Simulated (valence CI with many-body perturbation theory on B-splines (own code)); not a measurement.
The numbers below are computed, except where a source is named.
# Db82+: magnetic and hyperfine properties of the levels

Level of theory: relativistic CI+MBPT: five valence electrons over a frozen Dirac-Fock core [Ar], a basis of 7 s, 7 p, 8 d, 6 f, 4 g, 1 h functions for each j, with the one-electron correlation potential Σ1 (screened to all orders), the two-electron term Σ2, the three-electron term Σ3, Breit, model QED; selected single and double excitations, second order for the rest (own B-spline code, finite nucleus).

The last digits are not significant, and no measured levels were compared; by estimate large intervals hold to a few tenths of a per cent, small ones and those within an open d or f shell to about a per cent. The list stops below the first excitations out of the core. Only levels of the ground parity were solved; by the run's estimate the other parity begins above the list, which can be wrong where configurations are misplaced.

A/g_I is the dipole constant over the nuclear g factor μ/I (μ in nuclear magnetons, uniformly magnetised nucleus), B/Q the quadrupole constant per barn. Both hold the static response of the core; the bare values leave it out. Large factors of s and p1/2 electrons are usually good to 5 to 10 %; those of open d and f shells near neutrality can be off by tens of per cent, and small factors of p3/2, d and f electrons come from cancelling terms and can be off by a factor of two or in sign, in half-filled shells by more. B is blank for J = 1/2, where it vanishes, and for nearly pure S terms. Energies count from the lowest level.

Levels are named by their leading jj configuration (3d3/2^4 stands for four electrons in 3d with j = 3/2), which in mixed levels can hold well under half, so a name can repeat and another be missing. Letters in brackets count levels of one name in rising energy.

| Level | E (eV) | g | A/g_I (MHz) | A/g_I bare | B/Q (MHz/b) | B/Q bare |
| --- | --- | --- | --- | --- | --- | --- |
| (3d3/2^4 3d5/2) J=5/2 | 0.00 | 1.195 | 131000 | 135000 | 279000 | 278000 |
| (3d3/2^3 3d5/2^2) J=5/2 [a] | 349.59 | 1.289 | 71500 | 75900 | 82400 | 81400 |
| (3d3/2^3 3d5/2^2) J=11/2 | 363.76 | 1.070 | 200000 | 203000 | -53200 | -55000 |
| (3d3/2^3 3d5/2^2) J=7/2 [a] | 364.85 | 1.148 | 149000 | 152000 | 291000 | 290000 |
| (3d3/2^3 3d5/2^2) J=3/2 | 370.16 | 1.078 | 205000 | 207000 | 243000 | 243000 |
| (3d3/2^3 3d5/2^2) J=9/2 | 375.36 | 1.108 | 176000 | 178000 | 309000 | 308000 |
| (3d3/2^3 3d5/2^2) J=5/2 [b] | 383.39 | 1.104 | 180000 | 183000 | -35500 | -35200 |
| (3d3/2^3 3d5/2^2) J=7/2 [b] | 389.34 | 1.041 | 219000 | 221000 | -334000 | -333000 |
| (3d3/2^3 3d5/2^2) J=1/2 | 394.22 | 1.653 | -121000 | -112000 |  |  |

The run behind this took 63 s on one thread of Arm Neoverse V2. The host was shared with other jobs, which can slow a run.
